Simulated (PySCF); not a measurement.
C3H3CuN2S: core ionisation energies

Compound: C3H3CuN2S (singlet state).
Geometry (PBE0-D3(BJ)/def2-SVP, Å), atoms numbered from 1 in this order:
```xyz
10
C3H3CuN2S angstrom
Cu     0.016    0.013   -1.433
N      0.014    0.005    0.408
C      0.014   -0.002    1.563
C      0.012   -0.012    3.009
H      1.018    0.224    3.386
H     -0.285   -1.005    3.375
H     -0.698    0.737    3.387
N      0.020    0.009   -3.238
C      0.011   -0.010   -4.425
S      0.001   -0.035   -6.026
```

The calculation used delta-SCF UKS SCAN, pcX-2 on the ionised atom (unc-x2c-TZVPall on a metal), pcseg-1 elsewhere, spin-free X2C in PySCF 2.14.0. Vertical ΔSCF values, vacuum level as zero.

Q: List the computed XPS lines with their assignment.

A: 
```json
{"atom(s)": "Cu1", "environment": "copper bonded to 2 N", "level": "Cu 2p3/2", "binding energy (eV)": "938.34", "2p1/2 (eV)": "958.99", "above the level's lowest (eV)": "0.00", "count": "1"}
{"atom(s)": "C4", "environment": "carbon bonded to C and 3 H", "level": "C 1s", "binding energy (eV)": "293.54", "2p1/2 (eV)": "–", "above the level's lowest (eV)": "+2.34", "count": "1"}
{"atom(s)": "N8", "environment": "nitrogen bonded to C and Cu", "level": "N 1s", "binding energy (eV)": "403.34", "2p1/2 (eV)": "–", "above the level's lowest (eV)": "0.00", "count": "1"}
{"atom(s)": "C9", "environment": "carbon bonded to N and S", "level": "C 1s", "binding energy (eV)": "291.20", "2p1/2 (eV)": "–", "above the level's lowest (eV)": "0.00", "count": "1"}
{"atom(s)": "S10", "environment": "sulfur bonded to C", "level": "S 1s", "binding energy (eV)": "2475.26", "2p1/2 (eV)": "–", "above the level's lowest (eV)": "0.00", "count": "1"}
```

Lowest listed C 1s: C9, bonded to N and S. Highest, 2.34 eV above it: C4, bonded to C and 3 H.

Q: Express the binding energy of C 1s of C9 in atomic units and per mole.

A: 291.20 eV = 10.7014 Eh = 28097 kJ/mol.

The list is incomplete; no value stands for C 1s of C3 or N 1s of N2 (atom 2) (hole states with ⟨S²⟩ of 1 or more are left out). For 2p shells one spin-free hole was relaxed; a mean-field spin–orbit operator and the ground-state splitting of the three 2p orbitals were then diagonalised within the shell. The shell's mean is (2 × 2p3/2 + 2p1/2)/3, and the degeneracies 2j + 1 give areas of 2:1. 2p1/2 minus 2p3/2 (ligand field included): Cu 20.66 eV. Satellites of the metal's 2p lines aren't described. Isolated species at its PBE0-D3(BJ)/def2-SVP geometry, gas phase. Metal 2p energies of this one-determinant scheme are less reliable than its 1s energies.

The run took 55 s of wall time on one thread, Intel Xeon 6975P-C (x86_64), shared host, and the process peaked at 0.59 GiB of memory.
